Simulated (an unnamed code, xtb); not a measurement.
System: AsO, charge 0, multiplicity 2. SMILES: O=[As]

Atoms: As1, O2. Bonds: As1-O2.

Optimised bond lengths (Å) and angles (degrees) at several levels: GFN1-xTB with xtb; GFN2-xTB with xtb; HF/def2-TZVP with the unnamed code; SVWN5/def2-TZVP with the unnamed code; PBE0/def2-TZVP with the unnamed code.

| coordinate | GFN1-xTB | GFN2-xTB | HF/def2-TZVP | SVWN5/def2-TZVP | PBE0/def2-TZVP |
|---|---|---|---|---|---|
| As1-O2 | 1.592 | 1.582 | 1.681 | 1.624 | 1.615 |

The HF, SVWN5 and PBE0 runs are spin-unrestricted. The HF bond length belongs to a heavily spin-contaminated solution, with ⟨S²⟩ = 1.43 against 0.75 for a pure doublet; SVWN5 (0.751) and PBE0 (0.755) stay close to a pure doublet.
